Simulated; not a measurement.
Computed with an electronic-structure code on PBE0-D4/def2-TZVP structures; ΔE is electronic, products minus reactants. CCSD(T)/CBS adds triple-zeta CCSD(T) − MP2 to the extrapolated MP2 energy (def2 sets, frozen cores). DFT in def2-TZVPP. For Ga outer-core shells are correlated without core-valence functions, which leaves a few kJ/mol of doubt a bond. Scalar relativity is left out up to krypton. One conformer a species, not always the lowest.

Consider the cleavage of the Si–Ga bond: `[F][Ga]([SiH3])[Cl]` + `C=NC=N` → `C=N/C=N/[SiH3]` + `[F][GaH][Cl]`.

Q: Is it downhill or uphill in electronic energy at CCSD(T)/CBS, and by how much? (Estimate.)

A: Computed: Downhill: ΔE = -7.2 kJ/mol.

Q: What do these levels give: r2SCAN, CCSD(T)/def2-TZVPP, HF/def2-QZVPP, MP2/def2-QZVPP, SCS-MP2/def2-QZVPP, MP2/CBS(def2)? (An estimate is asked.)

A: The calculation gave: r2SCAN -7.5, CCSD(T)/def2-TZVPP -7.8, HF/def2-QZVPP -25.7, MP2/def2-QZVPP -18.7, SCS-MP2/def2-QZVPP -19.4, MP2/CBS(def2) -17.6 kJ/mol.

Largest T1 diagnostic among the species: 0.015.

From PBE to PBE0 (25 % exact exchange), in def2-TZVPP and without D4, ΔE moves by −4.7 kJ/mol. In def2-TZVPP, CCSD(T) changes the Hartree–Fock value by +15.5 kJ/mol (the triples alone add +1.4 kJ/mol) and MP2 changes it by +5.1 kJ/mol.

Wall times of runs on species here (4 to 11 atoms): PBE0-D4/def2-TZVPP single point (4 runs), 1.8 to 2.6 s each; MP2/def2-QZVPP single point (4 runs), 9 to 20 s each; CCSD(T)/def2-TZVPP single point (4 runs), 19 s to 2.2 min each; PBE0-D4/def2-TZVP vibrational analysis (3 runs), 40 to 77 s each. They ran on 2 to 4 threads of Arm Neoverse V1 (where recorded). Some hosts were shared, and the program was a development build.
